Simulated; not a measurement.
Values are calculated unless marked as measured or tabulated.
Fractional charge and spin in the 7s shell of actinium: the spin-up occupation runs from 0 to 1 and the spin-down occupation from 0 to 1; the fullest corner is Ac, [Rn] 6d(up 0.5, down 0.5) 7s(up 1, down 1). Code: a radial shooting solver on a logarithmic mesh with Libxc functionals. Model: scalar-relativistic Kohn-Sham, BLYP, spin-polarised, spherical densities, finite nucleus; Fermi nuclear charge, rms radius of each element as measured or else 0.836 A^(1/3) + 0.57 fm. Energy (eV) minus the two flat planes that join the four corners (they meet along the diagonal where the two added fractions sum to one electron); zero is where a piecewise linear energy would lie.

down \ up,0,0.5,1
0,0.000,-0.648,0.000
0.5,-0.648,0.106,-0.578
1,0.000,-0.578,0.000

Corners above the fullest one (they belong to Ac+ and the next ion): (up 1, down 0) 6.039 eV, (up 0, down 1) 6.039 eV, (up 0, down 0) 17.423 eV. With half an added electron in each spin the energy lies 0.106 eV from the planes, and with half an added electron in spin up alone -0.648 eV. The planes are only a guide here: the flat-plane condition holds for ground states with one frontier orbital, while this shell lies below other occupied shells, so the corners above the fullest one are inner-hole states and not the ground states of those ions.

Time and hardware: 6 timed runs behind this took 0.43 to 0.46 s of wall time each (median 0.45 s), on one thread (processor not recorded).
